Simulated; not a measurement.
Reactions of CH8B2SSi, SMILES `BSCB[SiH3]`.

Program: an electronic-structure code. Geometries: PBE0-D4/def2-TZVP. ΔE: electronic, gas phase. CCSD(T)/CBS adds triple-zeta CCSD(T) − MP2 to the extrapolated MP2 energy (def2 sets, frozen cores). This one scheme is used for every species. Functionals use def2-TZVPP. Each species was taken in one conformer, which may not be the lowest.

| reaction | PBE-D4 (eV) | CCSD(T)/CBS(def2) (eV) |
| --- | --- | --- |
| `BSCB[SiH3]` + `C=CF` → `C=C(F)B[SiH3]` + `BSC` | -0.31 | -0.29 |
| `BSCB[SiH3]` + `BOCF` → `BOC(F)B[SiH3]` + `BSC` | 0.21 | 0.21 |
| `BSCB[SiH3]` + CH₃SH → `CSB[SiH3]` + `BSC` | -1.26 | -1.19 |
| `BSCB[SiH3]` + `N=C=CN` → `N=C=CNB[SiH3]` + `BSC` | -1.67 | -1.63 |
| `BSCB[SiH3]` + `[SiH3]S` → `[SiH3]BCS[SiH3]` + `BS` | 0.07 | 0.06 |
| `BSCB[SiH3]` + HCl → `[SiH3]BCl` + `BSC` | -0.96 | -0.95 |
| `BSCB[SiH3]` + `[SiH3][SiH2]S` → `[SiH3]B[SiH2][SiH3]` + `BSCS` | 1.06 | 1.18 |

Largest T1 diagnostic: 0.016, for `N=C=CNB[SiH3]`.

Wall-clock times of runs on species here: PBE0-D4/def2-TZVP vibrational analysis (13 runs), 1.5 s to 3.2 min each. They ran on 2 to 4 threads of various AMD EPYC, Arm Neoverse and Intel Xeon processors (where recorded). Some shared hosts; development build.
